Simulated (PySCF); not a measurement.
Compound: cis-Zr(py)2F4, C10H10F4N2Zr (singlet state).
SMILES: `[F][Zr]([F])([F])([F])(<-[n]1ccccc1)<-[n]1ccccc1`

The closed-shell ground state was solved at several levels (PySCF, density fitting, gas phase). Isolated species at its PBE0-D3(BJ)/def2-SVP geometry, gas phase. Atoms past krypton carry effective core potentials; spin–orbit coupling is left out.

```json
{"level": "KT2/pcSseg-1 (def2-TZVP on Zr)", "basis functions": "362", "HOMO (eV)": "-7.28", "LUMO (eV)": "-2.74", "gap (eV)": "4.54", "dipole (D)": "9.22"}
{"level": "CAM-B3LYP/def2-SVPD", "basis functions": "446", "HOMO (eV)": "-9.51", "LUMO (eV)": "-0.86", "gap (eV)": "8.65", "dipole (D)": "9.63"}
```

Task: Estimate the row for PBE0/pcSseg-1 (def2-TZVP on Zr), a basis of 362 functions; the other rows only guide the guess.

Result: HOMO -8.30 eV, LUMO -1.91 eV, gap 6.39 eV, dipole 9.55 D.

Task: Over all these levels, which gives the widest orbital gap and which the narrowest?

Result: CAM-B3LYP/def2-SVPD (range-separated hybrid) has the widest, 8.65 eV, and KT2/pcSseg-1 (def2-TZVP on Zr) (GGA) the narrowest, 4.54 eV. Functional and basis both differ between the two, so the spread mixes both effects.

Task: How far do the dipole and the HOMO energy spread over the levels?

Result: The dipole runs from 9.22 to 9.63 D (mean 9.47 D) and the HOMO from -9.51 to -7.28 eV.

Wall time of the runs with 27 atoms in the input: KT2/pcSseg-1 Zr:def2-TZVP NMR shielding, 77 s; PBE0/pcSseg-1 Zr:def2-TZVP NMR shielding, 79 s; TDDFT CAM-B3LYP/def2-SVPD, 2.8 min. They ran on 2 threads of AMD EPYC 9R45. The times give a sense of scale, and aren't a controlled comparison. The hosts were shared with other jobs, which can slow a run.
